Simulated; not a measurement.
C₂H₅BO₂, singlet: at a first-order saddle point.

Input (in.yaml):

```yaml
crystal:
  periodic: [false, false, false]
  atoms:
    - {symbol: B, position_ang: [-1.008736, 0.262953, -0.197494]}
    - {symbol: C, position_ang: [0.429502, -0.761417, -0.201374]}
    - {symbol: H, position_ang: [-1.822202, -0.278445, 0.490346]}
    - {symbol: H, position_ang: [-1.253559, 0.525340, -1.337325]}
    - {symbol: O, position_ang: [-0.460417, 1.539801, 0.534575]}
    - {symbol: C, position_ang: [0.632194, 0.969515, 0.622631]}
    - {symbol: O, position_ang: [1.730294, 1.065535, 1.005283]}
    - {symbol: H, position_ang: [0.764860, -1.288076, 0.689882]}
    - {symbol: H, position_ang: [1.253589, -0.593419, -0.891852]}
    - {symbol: H, position_ang: [-0.265426, -1.441986, -0.714673]}
basis:
  gaussian: {orbitals: STO-3G}
hamiltonian: {xc: pbe, dispersion: d4}
```

Command:

```bash
dft run in.yaml --threads 4 --pin off --events-out ev --progress --plain --max-ram 9574MiB
```

The run's output:

```
Functional definition: PBE
  name "PBE"
  cite "Perdew, Burke & Ernzerhof, Phys. Rev. Lett. 77, 3865 (1996) doi:10.1103/PhysRevLett.77.3865"
  parent pbe
  parameter kappa = 0.804
  parameter beta = 0.06672455060314922
  exchange = pbe_x(kappa = kappa, mu = beta*pi^2/3)
  correlation = pbe_c(beta = beta)
428 factors; integrals over basis functions are off by at most 8.8e-5 eV
mean field evaluation 1: about -6822.9813 eV, gradient 3.0e1 eV
mean field evaluation 2: about -6806.8452 eV, gradient 9.2e1 eV
mean field evaluation 4: about -6825.4702 eV, gradient 6.8e0 eV
mean field evaluation 8: about -6825.4681 eV, gradient 2.2e-1 eV
mean field evaluation 16: about -6825.4684 eV, gradient 1.1e-5 eV
mean field -6825.46836103 eV, -250.8313357992 hartree, gradient 1.1e-5 eV, S^2 0.000000; 0 other end points of the search recorded, 0 dependent functions left out
reference -6825.46837882 eV, -250.8313364530 hartree; 19, 19 occupied and 11, 11 virtual orbitals, 428 factors
Total energy: -6825.64102873 eV, -250.8376812200 hartree
```

The lines “mean field evaluation” count trial sets of orbitals through the whole run, from several starts and some on an approximate energy, so they need not fall steadily or lie above the final value.

Hardware: 4 CPU threads of an Intel Xeon, shared host. Wall time about 0.71 s.
